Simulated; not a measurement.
Relaxation of C₂₃⁻ with UKS r2SCAN-D4/def2-SVP.

```sh
$ dft run in.yaml --threads 2 --pin off --events-out ev --progress --plain --max-ram 22528MiB --backend cuda --devices 0, --max-vram 18GiB
```

```yaml
crystal:
  periodic: [false, false, false]
  atoms:
    - {symbol: C, position_ang: [0.414030, 2.804550, 2.639770]}
    - {symbol: C, position_ang: [0.535880, 1.094210, 0.758460]}
    - {symbol: C, position_ang: [0.532080, 0.218550, -0.165280]}
    - {symbol: C, position_ang: [-1.135570, 8.280780, 9.540040]}
    - {symbol: C, position_ang: [0.384980, -2.444840, -2.897340]}
    - {symbol: C, position_ang: [-0.108230, 5.214730, 5.573440]}
    - {symbol: C, position_ang: [0.498320, 1.960880, 1.696850]}
    - {symbol: C, position_ang: [-0.003860, -7.879140, -8.254110]}
    - {symbol: C, position_ang: [0.103030, 4.424700, 4.578960]}
    - {symbol: C, position_ang: [0.446040, -1.556230, -1.995020]}
    - {symbol: C, position_ang: [0.137620, -6.066090, -6.469480]}
    - {symbol: C, position_ang: [0.071940, -6.986190, -7.374990]}
    - {symbol: C, position_ang: [0.319170, -3.353050, -3.800770]}
    - {symbol: C, position_ang: [0.260980, -4.251380, -4.687170]}
    - {symbol: C, position_ang: [0.277370, 3.631150, 3.611350]}
    - {symbol: C, position_ang: [-0.340850, 5.973580, 6.551130]}
    - {symbol: C, position_ang: [-0.082150, -8.807860, -9.175000]}
    - {symbol: C, position_ang: [-0.857030, 7.500700, 8.524660]}
    - {symbol: C, position_ang: [-0.596600, 6.748630, 7.553730]}
    - {symbol: C, position_ang: [0.200140, -5.166170, -5.590930]}
    - {symbol: C, position_ang: [-0.155490, -9.709450, -10.062000]}
    - {symbol: C, position_ang: [0.497470, -0.662930, -1.082790]}
    - {symbol: C, position_ang: [-1.399280, 9.030880, 10.526500]}
basis:
  gaussian: {orbitals: def2-SVP}
total_charge: -1
magnetization: {spin_polarized: true, initial_magnetization: 1}
hamiltonian: {xc: r2scan, dispersion: d4}
scf: {lower_state_search: "off"}
output: {orbitals: {seedname: orbitals}}
relax: {f_tol: 0.03, max_steps: 70}
```

Run time 2.1 min (2 threads of AMD EPYC 7R13 on a shared host and a share (18 GiB) of an NVIDIA H100 80GB HBM3), peak host memory 1.4 GiB.

Positions (Å) and forces (eV/Å) at steps 1, 2, 3, 4, 5, 6, 7, 8, 10, 13 of 13:

```xyz
23
step=1 energy=-23800.7414 eV
C     0.414    2.805    2.640   -0.024    0.180    0.195
C     0.536    1.094    0.758    0.008    0.079    0.058
C     0.532    0.219   -0.165    0.038    0.013   -0.012
C    -1.136    8.281    9.540    0.251   -0.654   -0.857
C     0.385   -2.445   -2.897   -0.012   -0.192   -0.182
C    -0.108    5.215    5.573    0.118   -0.257   -0.344
C     0.498    1.961    1.697    0.067   -0.104   -0.140
C    -0.004   -7.879   -8.254   -0.046   -0.633   -0.645
C     0.103    4.425    4.579   -0.053    0.261    0.305
C     0.446   -1.556   -1.995    0.023    0.139    0.114
C     0.138   -6.066   -6.469   -0.019   -0.366   -0.375
C     0.072   -6.986   -7.375    0.017    0.341    0.346
C     0.319   -3.353   -3.801    0.033    0.243    0.230
C     0.261   -4.251   -4.687   -0.023   -0.278   -0.293
C     0.277    3.631    3.611    0.104   -0.194   -0.265
C    -0.341    5.974    6.551   -0.098    0.327    0.404
C    -0.082   -8.808   -9.175    0.068    0.776    0.784
C    -0.857    7.501    8.525   -0.200    0.535    0.705
C    -0.597    6.749    7.554    0.124   -0.281   -0.385
C     0.200   -5.166   -5.591    0.023    0.306    0.318
C    -0.155   -9.709  -10.062   -0.091   -1.095   -1.084
C     0.497   -0.663   -1.083    0.014   -0.061   -0.068
C    -1.399    9.031   10.527   -0.323    0.913    1.191
23
step=2 energy=-23800.9206 eV
C     0.401    2.825    2.670   -0.043    0.065    0.097
C     0.529    1.101    0.768   -0.019    0.031    0.028
C     0.531    0.219   -0.166    0.012    0.007   -0.006
C    -1.131    8.364    9.625    0.082   -0.183   -0.233
C     0.396   -2.469   -2.927   -0.008   -0.093   -0.073
C    -0.117    5.262    5.628    0.047   -0.106   -0.134
C     0.488    1.973    1.717    0.023   -0.048   -0.057
C    -0.003   -7.954   -8.335   -0.007   -0.163   -0.179
C     0.092    4.462    4.627   -0.041    0.105    0.134
C     0.455   -1.571   -2.015    0.010    0.063    0.045
C     0.143   -6.123   -6.535   -0.005   -0.137   -0.152
C     0.075   -7.050   -7.447   -0.005    0.135    0.141
C     0.331   -3.384   -3.839    0.026    0.099    0.094
C     0.271   -4.292   -4.736   -0.013   -0.114   -0.129
C     0.265    3.658    3.650    0.043   -0.084   -0.106
C    -0.347    6.032    6.616   -0.047    0.130    0.155
C    -0.082   -8.887   -9.258    0.023    0.208    0.223
C    -0.857    7.578    8.606   -0.061    0.140    0.193
C    -0.599    6.816    7.625    0.052   -0.108   -0.159
C     0.208   -5.214   -5.646    0.008    0.113    0.132
C    -0.158   -9.802  -10.157   -0.018   -0.196   -0.199
C     0.502   -0.670   -1.094    0.001   -0.032   -0.026
C    -1.393    9.127   10.624   -0.059    0.169    0.212
23
step=3 energy=-23800.9267 eV
C     0.374    2.818    2.683   -0.037    0.013    0.042
C     0.508    1.095    0.775   -0.020    0.009    0.011
C     0.517    0.213   -0.163    0.007    0.006   -0.005
C    -1.105    8.390    9.636    0.026   -0.025   -0.028
C     0.402   -2.475   -2.934   -0.007   -0.039   -0.020
C    -0.128    5.266    5.640    0.022   -0.039   -0.047
C     0.462    1.966    1.726    0.013   -0.018   -0.024
C     0.004   -7.964   -8.353    0.004   -0.030   -0.045
C     0.073    4.462    4.641   -0.025    0.033    0.048
C     0.455   -1.576   -2.018    0.007    0.029    0.013
C     0.151   -6.131   -6.551    0.002   -0.038   -0.053
C     0.082   -7.058   -7.463   -0.012    0.040    0.046
C     0.341   -3.390   -3.848    0.021    0.038    0.035
C     0.281   -4.298   -4.748   -0.008   -0.035   -0.048
C     0.241    3.654    3.663    0.024   -0.030   -0.040
C    -0.350    6.044    6.628   -0.019    0.043    0.046
C    -0.075   -8.898   -9.275    0.006    0.022    0.037
C    -0.842    7.601    8.619   -0.020    0.026    0.044
C    -0.593    6.832    7.635    0.021   -0.027   -0.053
C     0.218   -5.220   -5.659    0.003    0.035    0.054
C    -0.151   -9.816  -10.176   -0.002   -0.006   -0.011
C     0.495   -0.676   -1.094   -0.002   -0.015   -0.006
C    -1.359    9.161   10.637   -0.004    0.009    0.004
23
step=4 energy=-23800.9283 eV
C     0.342    2.805    2.693   -0.027   -0.013    0.011
C     0.481    1.085    0.782   -0.017   -0.004    0.002
C     0.497    0.205   -0.159    0.005    0.005   -0.005
C    -1.073    8.411    9.635    0.008    0.021    0.031
C     0.406   -2.479   -2.936   -0.006   -0.009    0.008
C    -0.140    5.264    5.645    0.007    0.001    0.003
C     0.431    1.954    1.735    0.008    0.002   -0.005
C     0.014   -7.963   -8.362    0.008    0.021    0.009
C     0.051    4.455    4.649   -0.014   -0.004    0.003
C     0.453   -1.581   -2.018    0.006    0.009   -0.006
C     0.161   -6.130   -6.559    0.006    0.011   -0.003
C     0.091   -7.057   -7.471   -0.014   -0.008   -0.003
C     0.349   -3.391   -3.851    0.017    0.003    0.000
C     0.292   -4.299   -4.753   -0.006    0.006   -0.005
C     0.213    3.642    3.672    0.013    0.003   -0.002
C    -0.353    6.048    6.631   -0.005   -0.002   -0.007
C    -0.065   -8.897   -9.283    0.001   -0.032   -0.019
C    -0.822    7.616    8.620   -0.003   -0.019   -0.015
C    -0.584    6.842    7.637    0.005    0.014    0.002
C     0.228   -5.220   -5.666    0.001   -0.009    0.008
C    -0.141   -9.816  -10.184    0.002    0.033    0.028
C     0.484   -0.682   -1.092   -0.003   -0.006    0.005
C    -1.316    9.187   10.635    0.008   -0.025   -0.040
23
step=5 energy=-23800.9311 eV
C     0.245    2.766    2.722    0.001   -0.043   -0.035
C     0.399    1.054    0.803   -0.002   -0.028   -0.020
C     0.437    0.181   -0.144   -0.001    0.000   -0.006
C    -0.973    8.469    9.628   -0.009    0.066    0.083
C     0.414   -2.488   -2.938   -0.007    0.041    0.052
C    -0.177    5.254    5.659   -0.017    0.064    0.079
C     0.337    1.917    1.761   -0.005    0.027    0.021
C     0.046   -7.955   -8.385    0.010    0.074    0.070
C    -0.014    4.431    4.670    0.005   -0.047   -0.051
C     0.441   -1.594   -2.016    0.003   -0.018   -0.029
C     0.192   -6.125   -6.580    0.009    0.074    0.066
C     0.121   -7.048   -7.493   -0.011   -0.067   -0.064
C     0.372   -3.396   -3.859    0.007   -0.046   -0.049
C     0.320   -4.300   -4.767   -0.002    0.065    0.061
C     0.129    3.607    3.697   -0.011    0.058    0.061
C    -0.360    6.057    6.638    0.014   -0.062   -0.073
C    -0.031   -8.890   -9.304   -0.005   -0.079   -0.075
C    -0.760    7.657    8.617    0.016   -0.066   -0.080
C    -0.556    6.867    7.637   -0.016    0.065    0.073
C     0.259   -5.216   -5.682   -0.002   -0.068   -0.061
C    -0.107   -9.810  -10.205    0.005    0.062    0.059
C     0.449   -0.701   -1.083   -0.004    0.010    0.023
C    -1.183    9.264   10.622    0.022   -0.079   -0.103
23
step=6 energy=-23800.9328 eV
C     0.176    2.737    2.742    0.015   -0.035   -0.037
C     0.338    1.030    0.820    0.007   -0.029   -0.023
C     0.391    0.162   -0.131   -0.005   -0.003   -0.005
C    -0.898    8.509    9.617   -0.011    0.056    0.067
C     0.414   -2.495   -2.936   -0.006    0.043    0.049
C    -0.204    5.246    5.667   -0.021    0.063    0.079
C     0.269    1.889    1.780   -0.011    0.024    0.021
C     0.073   -7.946   -8.400    0.007    0.063    0.065
C    -0.061    4.412    4.684    0.011   -0.040   -0.046
C     0.427   -1.604   -2.011    0.001   -0.019   -0.025
C     0.215   -6.118   -6.592    0.007    0.067    0.065
C     0.145   -7.041   -7.507   -0.005   -0.061   -0.061
C     0.383   -3.399   -3.862    0.002   -0.043   -0.047
C     0.337   -4.299   -4.774   -0.002    0.060    0.062
C     0.068    3.582    3.715   -0.020    0.058    0.064
C    -0.364    6.060    6.641    0.015   -0.057   -0.064
C    -0.002   -8.881   -9.319   -0.004   -0.064   -0.067
C    -0.712    7.684    8.611    0.016   -0.055   -0.069
C    -0.534    6.883    7.635   -0.017    0.057    0.069
C     0.280   -5.213   -5.691   -0.001   -0.062   -0.062
C    -0.075   -9.800  -10.221    0.005    0.051    0.049
C     0.418   -0.715   -1.074   -0.004    0.011    0.021
C    -1.083    9.317   10.607    0.022   -0.084   -0.105
23
step=7 energy=-23800.9346 eV
C     0.096    2.704    2.765    0.022   -0.003   -0.012
C     0.263    1.000    0.841    0.013   -0.019   -0.016
C     0.328    0.136   -0.112   -0.008   -0.007   -0.003
C    -0.803    8.555    9.599   -0.007    0.014    0.014
C     0.400   -2.506   -2.930   -0.003    0.020    0.018
C    -0.235    5.236    5.676   -0.018    0.031    0.040
C     0.188    1.857    1.803   -0.014    0.005    0.006
C     0.114   -7.932   -8.418    0.000    0.017    0.024
C    -0.114    4.391    4.699    0.011    0.001   -0.003
C     0.398   -1.619   -2.000   -0.003   -0.006   -0.004
C     0.243   -6.110   -6.605    0.000    0.021    0.026
C     0.179   -7.030   -7.523    0.005   -0.019   -0.022
C     0.385   -3.404   -3.861   -0.004   -0.010   -0.012
C     0.350   -4.299   -4.778   -0.002    0.021    0.027
C    -0.002    3.554    3.735   -0.021    0.028    0.034
C    -0.367    6.063    6.643    0.009   -0.013   -0.011
C     0.045   -8.866   -9.340   -0.001   -0.014   -0.023
C    -0.652    7.715    8.599    0.011   -0.012   -0.021
C    -0.507    6.901    7.630   -0.012    0.017    0.028
C     0.301   -5.209   -5.700    0.002   -0.018   -0.025
C    -0.025   -9.781  -10.245    0.003    0.014    0.014
C     0.372   -0.736   -1.058   -0.001    0.002    0.006
C    -0.957    9.379   10.581    0.017   -0.070   -0.084
23
step=8 energy=-23800.9357 eV
C     0.045    2.684    2.780    0.017    0.016    0.006
C     0.210    0.977    0.859    0.011   -0.006   -0.005
C     0.278    0.115   -0.096   -0.008   -0.007   -0.001
C    -0.734    8.588    9.583   -0.006   -0.007   -0.010
C     0.376   -2.516   -2.921    0.001   -0.001   -0.007
C    -0.254    5.230    5.682   -0.012    0.004    0.007
C     0.134    1.835    1.820   -0.011   -0.007   -0.004
C     0.150   -7.921   -8.434   -0.003   -0.008   -0.002
C    -0.148    4.379    4.708    0.009    0.023    0.021
C     0.363   -1.633   -1.988   -0.005    0.003    0.010
C     0.263   -6.105   -6.612   -0.004   -0.009   -0.002
C     0.208   -7.021   -7.534    0.009    0.008    0.004
C     0.373   -3.410   -3.857   -0.008    0.011    0.012
C     0.348   -4.301   -4.777    0.000   -0.008   -0.001
C    -0.046    3.537    3.748   -0.015    0.001    0.006
C    -0.368    6.064    6.644    0.006    0.015    0.019
C     0.089   -8.850   -9.360    0.001    0.010    0.002
C    -0.607    7.737    8.589    0.006    0.013    0.008
C    -0.486    6.912    7.625   -0.007   -0.007    0.001
C     0.312   -5.208   -5.704    0.002    0.012    0.004
C     0.027   -9.761  -10.269    0.002   -0.001   -0.001
C     0.328   -0.755   -1.043    0.001   -0.003   -0.006
C    -0.863    9.423   10.558    0.013   -0.052   -0.060
23
step=10 energy=-23800.9378 eV
C    -0.072    2.639    2.818   -0.008    0.015    0.015
C     0.062    0.914    0.911   -0.003    0.011    0.006
C     0.123    0.050   -0.041    0.000   -0.003    0.001
C    -0.544    8.676    9.531   -0.002   -0.008   -0.009
C     0.258   -2.562   -2.883    0.007   -0.016   -0.024
C    -0.286    5.222    5.695    0.005   -0.001   -0.004
C    -0.003    1.780    1.866    0.005   -0.008   -0.004
C     0.280   -7.880   -8.486   -0.002   -0.013   -0.017
C    -0.215    4.357    4.730   -0.004    0.020    0.023
C     0.223   -1.689   -1.941   -0.006   -0.002    0.009
C     0.307   -6.096   -6.628   -0.002   -0.020   -0.018
C     0.296   -6.997   -7.568    0.003    0.018    0.018
C     0.287   -3.443   -3.830   -0.010    0.008    0.014
C     0.302   -4.322   -4.762    0.007   -0.023   -0.023
C    -0.145    3.503    3.779    0.007   -0.010   -0.009
C    -0.352    6.075    6.644   -0.002    0.025    0.024
C     0.261   -8.791   -9.433    0.002    0.016    0.017
C    -0.480    7.797    8.556   -0.001    0.013    0.014
C    -0.418    6.945    7.611    0.002   -0.001    0.002
C     0.310   -5.214   -5.704   -0.006    0.019    0.018
C     0.238   -9.684  -10.361    0.003    0.012    0.012
C     0.176   -0.818   -0.990    0.003   -0.003   -0.013
C    -0.608    9.539   10.487    0.004   -0.047   -0.051
23
step=13 energy=-23800.9388 eV
C    -0.137    2.610    2.843   -0.008   -0.005   -0.002
C    -0.044    0.870    0.948   -0.006    0.004    0.003
C     0.001    0.000    0.000    0.004    0.001    0.001
C    -0.425    8.727    9.489    0.004    0.003    0.003
C     0.138   -2.609   -2.844    0.000    0.001    0.002
C    -0.274    5.226    5.694    0.009    0.005    0.003
C    -0.091    1.742    1.898    0.006    0.006    0.007
C     0.389   -7.836   -8.524    0.004    0.003    0.001
C    -0.229    4.350    4.739   -0.008   -0.009   -0.007
C     0.093   -1.741   -1.898    0.001   -0.006   -0.008
C     0.311   -6.093   -6.632    0.005    0.009    0.004
C     0.352   -6.974   -7.589   -0.007   -0.007   -0.005
C     0.183   -3.484   -3.796    0.001   -0.009   -0.009
C     0.227   -4.350   -4.738    0.001    0.008    0.004
C    -0.185    3.484    3.796    0.009    0.005    0.002
C    -0.314    6.091    6.633   -0.008   -0.004   -0.001
C     0.427   -8.726   -9.490   -0.001   -0.004   -0.001
C    -0.389    7.836    8.524   -0.005   -0.003    0.001
C    -0.354    6.972    7.590    0.007    0.010    0.004
C     0.271   -5.228   -5.693   -0.004   -0.011   -0.005
C     0.463   -9.600  -10.437    0.001    0.008    0.008
C     0.047   -0.869   -0.948   -0.001   -0.001   -0.001
C    -0.457    9.602   10.434   -0.003   -0.003   -0.003
```

The charge -1 doublet is spin-contaminated (final ⟨S²⟩ up to 0.91, 0.75 for a pure state). The structure comes from a short search, and lower isomers may exist.
